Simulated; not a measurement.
Born–Oppenheimer molecular dynamics of C2H6BNS2 (12 atoms, charge 0, multiplicity 1). It starts at the highest image of a converged band. Of that band: Neighbouring images differ by up to 2.6 eV, so the band resolves the path poorly. A vibrational analysis at the climbing image gives one clearly imaginary mode, 1679i cm⁻¹: a first-order saddle point.

The calculation used an electronic-structure code, RKS PBE0-D4/def2-SVP.

* ensemble: NVE (velocity Verlet)
* time step: 0.5 fs
* steps asked: 200
* starting velocities drawn for: 300 K
* seed: 8400

Frames 0.5 fs apart, positions in Å, forces in eV/Å.

Velocities at 75.0 fs (Å/ps):

```
C 6.44 -0.64 -14.37
C -26.21 -11.45 12.32
S 0.75 11.54 6.48
S 1.06 -10.01 -5.04
B 1.54 3.51 -2.40
N 6.60 2.47 1.88
H 34.09 11.30 12.67
H 6.37 13.54 30.31
H -16.24 2.55 -41.08
H 75.72 19.65 -23.74
H -5.67 -10.04 2.12
H -24.74 -13.45 -2.04
```

```xyz
12
Properties=species:S:1:pos:R:3:forces:R:3 time_fs=75.0 energy_less_start_eV=-1.560 T=1506
C 0.611 -0.295 1.726 0.93 -1.17 -0.27
C 0.102 0.378 0.510 -0.18 1.32 -2.80
S 1.245 1.768 -0.191 1.01 -3.00 -1.56
S 1.617 -0.247 -1.714 -0.20 2.06 0.75
B -0.132 -0.048 -1.116 1.34 -0.67 3.09
N -1.232 -0.409 -1.867 -0.22 0.27 -1.19
H 1.633 -0.596 1.526 0.74 -0.13 0.17
H 0.139 -1.239 2.062 -0.51 0.35 -0.32
H 0.591 0.432 2.525 0.15 0.17 0.68
H -0.467 1.193 0.833 -2.96 0.81 0.74
H -2.224 -0.314 -1.658 0.38 -0.03 0.15
H -1.021 -0.535 -2.867 -0.46 0.02 0.56
12
Properties=species:S:1:pos:R:3:forces:R:3 time_fs=75.5 energy_less_start_eV=-1.386 T=1373
C 0.614 -0.296 1.719 1.16 -1.44 -0.18
C 0.089 0.372 0.516 0.45 0.76 -3.37
S 1.246 1.774 -0.188 1.05 -3.04 -1.63
S 1.617 -0.252 -1.717 -0.23 2.08 0.79
B -0.131 -0.046 -1.117 1.40 -0.65 3.14
N -1.229 -0.408 -1.866 -0.64 0.24 -1.23
H 1.651 -0.590 1.533 0.36 -0.05 0.15
H 0.142 -1.231 2.077 -0.47 0.31 -0.39
H 0.583 0.434 2.505 0.19 0.37 0.94
H -0.432 1.204 0.822 -3.51 1.41 1.08
H -2.226 -0.319 -1.657 0.60 -0.03 0.16
H -1.034 -0.542 -2.867 -0.36 0.03 0.54
12
Properties=species:S:1:pos:R:3:forces:R:3 time_fs=76.0 energy_less_start_eV=-1.229 T=1253
C 0.618 -0.296 1.712 1.40 -1.62 -0.03
C 0.076 0.367 0.522 0.81 0.49 -3.77
S 1.246 1.779 -0.185 1.08 -3.07 -1.69
S 1.618 -0.257 -1.719 -0.26 2.10 0.83
B -0.130 -0.044 -1.117 1.43 -0.64 3.15
N -1.226 -0.406 -1.866 -0.98 0.22 -1.20
H 1.670 -0.585 1.540 -0.03 0.02 0.12
H 0.143 -1.224 2.091 -0.41 0.27 -0.46
H 0.575 0.436 2.488 0.23 0.51 1.12
H -0.406 1.218 0.814 -3.77 1.71 1.27
H -2.227 -0.324 -1.655 0.76 -0.03 0.18
H -1.048 -0.549 -2.866 -0.25 0.03 0.46
12
Properties=species:S:1:pos:R:3:forces:R:3 time_fs=76.5 energy_less_start_eV=-1.113 T=1163
C 0.621 -0.297 1.705 1.60 -1.69 0.20
C 0.063 0.361 0.526 0.89 0.62 -3.98
S 1.246 1.785 -0.182 1.09 -3.09 -1.74
S 1.618 -0.262 -1.722 -0.28 2.11 0.87
B -0.128 -0.043 -1.117 1.43 -0.63 3.13
N -1.223 -0.405 -1.865 -1.23 0.20 -1.11
H 1.689 -0.579 1.547 -0.39 0.08 0.08
H 0.143 -1.215 2.104 -0.36 0.22 -0.52
H 0.568 0.440 2.473 0.27 0.57 1.21
H -0.389 1.236 0.808 -3.73 1.60 1.29
H -2.226 -0.330 -1.653 0.83 -0.02 0.22
H -1.062 -0.555 -2.864 -0.13 0.03 0.34
12
Properties=species:S:1:pos:R:3:forces:R:3 time_fs=77.0 energy_less_start_eV=-1.037 T=1103
C 0.625 -0.299 1.698 1.75 -1.63 0.51
C 0.051 0.356 0.530 0.78 1.11 -4.02
S 1.247 1.790 -0.179 1.07 -3.11 -1.77
S 1.619 -0.266 -1.724 -0.29 2.12 0.91
B -0.126 -0.042 -1.116 1.41 -0.64 3.06
N -1.220 -0.404 -1.865 -1.37 0.20 -0.98
H 1.707 -0.574 1.554 -0.70 0.12 0.03
H 0.143 -1.206 2.115 -0.31 0.16 -0.56
H 0.562 0.445 2.461 0.32 0.54 1.20
H -0.381 1.258 0.806 -3.47 1.11 1.18
H -2.223 -0.335 -1.651 0.83 0.00 0.27
H -1.077 -0.562 -2.861 -0.01 0.02 0.19
12
Properties=species:S:1:pos:R:3:forces:R:3 time_fs=77.5 energy_less_start_eV=-0.988 T=1065
C 0.630 -0.301 1.690 1.82 -1.45 0.87
C 0.038 0.351 0.533 0.59 1.84 -3.94
S 1.248 1.794 -0.177 1.01 -3.13 -1.79
S 1.619 -0.270 -1.726 -0.30 2.13 0.96
B -0.124 -0.041 -1.114 1.35 -0.66 2.95
N -1.217 -0.402 -1.865 -1.39 0.20 -0.82
H 1.723 -0.568 1.562 -0.95 0.14 -0.04
H 0.142 -1.196 2.125 -0.26 0.10 -0.60
H 0.556 0.451 2.452 0.37 0.42 1.09
H -0.382 1.283 0.806 -3.08 0.37 0.98
H -2.218 -0.340 -1.647 0.74 0.03 0.33
H -1.091 -0.568 -2.858 0.11 0.01 0.02
12
Properties=species:S:1:pos:R:3:forces:R:3 time_fs=78.0 energy_less_start_eV=-0.949 T=1034
C 0.635 -0.303 1.683 1.80 -1.16 1.25
C 0.026 0.347 0.535 0.39 2.63 -3.80
S 1.249 1.799 -0.174 0.93 -3.15 -1.79
S 1.620 -0.274 -1.728 -0.31 2.14 1.00
B -0.122 -0.040 -1.111 1.27 -0.69 2.81
N -1.215 -0.401 -1.865 -1.31 0.21 -0.65
H 1.737 -0.561 1.569 -1.13 0.14 -0.11
H 0.140 -1.187 2.134 -0.22 0.03 -0.63
H 0.552 0.458 2.446 0.43 0.23 0.91
H -0.389 1.309 0.809 -2.65 -0.43 0.75
H -2.212 -0.345 -1.643 0.58 0.05 0.40
H -1.106 -0.575 -2.855 0.22 -0.01 -0.15
12
Properties=species:S:1:pos:R:3:forces:R:3 time_fs=78.5 energy_less_start_eV=-0.908 T=1002
C 0.640 -0.305 1.677 1.68 -0.79 1.64
C 0.013 0.343 0.536 0.26 3.34 -3.61
S 1.250 1.803 -0.172 0.83 -3.17 -1.77
S 1.620 -0.278 -1.730 -0.32 2.15 1.05
B -0.119 -0.039 -1.108 1.16 -0.73 2.63
N -1.213 -0.399 -1.865 -1.13 0.23 -0.49
H 1.748 -0.555 1.576 -1.23 0.12 -0.19
H 0.138 -1.177 2.141 -0.17 -0.04 -0.65
H 0.548 0.466 2.441 0.49 0.01 0.69
H -0.404 1.333 0.814 -2.23 -1.18 0.52
H -2.204 -0.350 -1.639 0.36 0.08 0.48
H -1.120 -0.581 -2.852 0.31 -0.02 -0.30
12
Properties=species:S:1:pos:R:3:forces:R:3 time_fs=79.0 energy_less_start_eV=-0.864 T=968
C 0.646 -0.307 1.671 1.47 -0.38 1.98
C 0.001 0.339 0.536 0.19 3.92 -3.40
S 1.251 1.807 -0.170 0.72 -3.19 -1.74
S 1.621 -0.282 -1.732 -0.33 2.16 1.10
B -0.116 -0.038 -1.104 1.02 -0.77 2.42
N -1.211 -0.398 -1.865 -0.88 0.24 -0.36
H 1.756 -0.548 1.583 -1.25 0.09 -0.28
H 0.135 -1.167 2.147 -0.13 -0.11 -0.65
H 0.546 0.474 2.439 0.54 -0.23 0.45
H -0.423 1.355 0.820 -1.85 -1.82 0.31
H -2.195 -0.355 -1.632 0.10 0.10 0.57
H -1.133 -0.587 -2.849 0.39 -0.02 -0.40
12
Properties=species:S:1:pos:R:3:forces:R:3 time_fs=79.5 energy_less_start_eV=-0.821 T=936
C 0.651 -0.310 1.665 1.16 0.05 2.25
C -0.011 0.337 0.536 0.21 4.34 -3.16
S 1.252 1.811 -0.167 0.60 -3.20 -1.71
S 1.621 -0.286 -1.734 -0.34 2.17 1.16
B -0.113 -0.038 -1.100 0.86 -0.82 2.18
N -1.209 -0.396 -1.866 -0.59 0.26 -0.27
H 1.761 -0.541 1.589 -1.19 0.04 -0.36
H 0.132 -1.157 2.151 -0.09 -0.18 -0.65
H 0.545 0.481 2.437 0.59 -0.45 0.23
H -0.447 1.373 0.827 -1.51 -2.31 0.14
H -2.186 -0.360 -1.625 -0.16 0.12 0.64
H -1.145 -0.594 -2.848 0.46 -0.02 -0.44
12
Properties=species:S:1:pos:R:3:forces:R:3 time_fs=80.0 energy_less_start_eV=-0.787 T=910
C 0.658 -0.312 1.659 0.76 0.46 2.46
C -0.024 0.335 0.536 0.29 4.60 -2.91
S 1.253 1.814 -0.165 0.49 -3.21 -1.68
S 1.621 -0.289 -1.736 -0.35 2.18 1.22
B -0.109 -0.037 -1.095 0.69 -0.87 1.92
N -1.208 -0.395 -1.866 -0.31 0.27 -0.22
H 1.764 -0.534 1.594 -1.06 -0.03 -0.45
H 0.129 -1.149 2.154 -0.05 -0.25 -0.64
H 0.545 0.487 2.436 0.63 -0.64 0.03
H -0.474 1.384 0.834 -1.22 -2.67 -0.01
H -2.177 -0.364 -1.616 -0.39 0.14 0.70
H -1.157 -0.601 -2.848 0.51 0.00 -0.42
12
Properties=species:S:1:pos:R:3:forces:R:3 time_fs=80.5 energy_less_start_eV=-0.769 T=896
C 0.664 -0.315 1.654 0.28 0.86 2.58
C -0.036 0.334 0.534 0.43 4.73 -2.64
S 1.254 1.818 -0.164 0.37 -3.20 -1.66
S 1.621 -0.293 -1.738 -0.36 2.20 1.28
B -0.106 -0.037 -1.090 0.51 -0.93 1.65
N -1.206 -0.393 -1.867 -0.07 0.28 -0.19
H 1.763 -0.526 1.598 -0.84 -0.11 -0.53
H 0.126 -1.140 2.155 0.00 -0.31 -0.62
H 0.547 0.492 2.436 0.66 -0.79 -0.13
H -0.504 1.390 0.841 -0.96 -2.91 -0.13
H -2.169 -0.368 -1.605 -0.56 0.14 0.74
H -1.167 -0.607 -2.849 0.54 0.03 -0.34
```

Of the whole run (100 fs, mean temperature of the second half 1378 K): The conserved energy stayed within 0.57 meV per atom of its start (net change -0.27 meV per atom), so the integration is sound. The system heated up, since it started high on the potential surface and ran downhill. A run of 0.1 ps of so small a system gives no equilibrium averages. The orbitals stay closed-shell, which can raise the energy where a bond breaks towards radicals; this wasn't checked here.

The run took 11 min on 2 threads of Arm Neoverse V2 (shared host), peak memory 0.31 GiB.
